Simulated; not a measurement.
The dubnium ion Db2+, 103 electrons, occupied as [Rn] 5f14 6d2 7s1 (the NIST ground configuration).

All-electron calculation, scalar-relativistic Kohn-Sham, LDA (Slater exchange, Perdew-Wang correlation), spin-polarised, spherical densities, point nucleus; open shells are filled with parallel spins first (spin-orbit coupling, left out, can overturn this in heavy ions). Program: a radial shooting solver on a logarithmic mesh with Libxc functionals.

Energy parts (hartree):
total: -39499.7963
kinetic: 50180.9308
electron-nucleus: -103382.6406
Hartree: 14287.0502
exchange-correlation: -585.1367

Orbitals (lengths in bohr, moments of r in powers of bohr; <r^-3> diverges for s and p1/2):
orbital  occ.  eigenvalue (hartree)  <r^-3>   <1/r>
1s up       1             -5963.525       -   161.8
1s down     1             -5963.524       -   161.8
2s up       1             -1177.522       -   38.12
2s down     1             -1177.520       -   38.12
2p up       3             -919.1579   85480   28.71
2p down     3             -919.1563   85480   28.71
3s up       1             -309.8605       -   13.76
3s down     1             -309.8597       -   13.76
3p up       3             -240.3085   21880   11.19
3p down     3             -240.3077   21880   11.19
3d up       5             -192.9428    2101   10.19
3d down     5             -192.9417    2101   10.19
4s up       1             -85.41228       -   6.023
4s down     1             -85.41076       -   6.023
4p up       3             -62.88128    6159   5.035
4p down     3             -62.87972    6159   5.035
4d up       5             -44.84240   552.2   4.529
4d down     5             -44.84065   552.3   4.529
4f up       7             -27.18745   128.8   4.185
4f down     7             -27.18584   128.8   4.186
5s up       1             -21.00151       -   2.821
5s down     1             -20.99843       -   2.821
5p up       3             -13.64762    1670   2.349
5p down     3             -13.64464    1670   2.349
5d up       5              -7.30177   127.9   1.984
5d down     5              -7.29816   127.9   1.984
5f up       7              -1.51608   18.02   1.464
5f down     7              -1.50531   18.16   1.470
6s up       1              -3.76734       -   1.212
6s down     1              -3.74923       -   1.217
6p up       3              -2.02025   268.3  0.9212
6p down     3              -1.98399   274.3  0.9294
6d up       2              -0.72265   9.681  0.5855
6d down     0              -0.65900   10.08  0.5914
7s up       1              -0.80122       -  0.4627
7s down     0              -0.73158       -  0.4563

The highest occupied level is 6d up at -19.664 eV. The configuration is held as typed, so some empty levels lie below it. Summed over all electrons, <r^2> = 59.74 bohr^2, which gives a Langevin (diamagnetic) susceptibility term of -47.3 x 10^-6 cm^3/mol. For comparison, the ionisation energy in NIST's Atomic Spectra Database is 23 eV (theoretical). In exact Kohn-Sham theory the highest level is minus the ionisation energy, but local and semilocal functionals leave it too shallow, through self-interaction and a potential that decays too fast; potentials with the right tail come closer. Spin moment in Bohr magnetons: 3. The density falls to 0.001 e/bohr^3 at r = 4.08 bohr.

Cost: the run behind this took 0.4 s on one thread (processor not recorded).
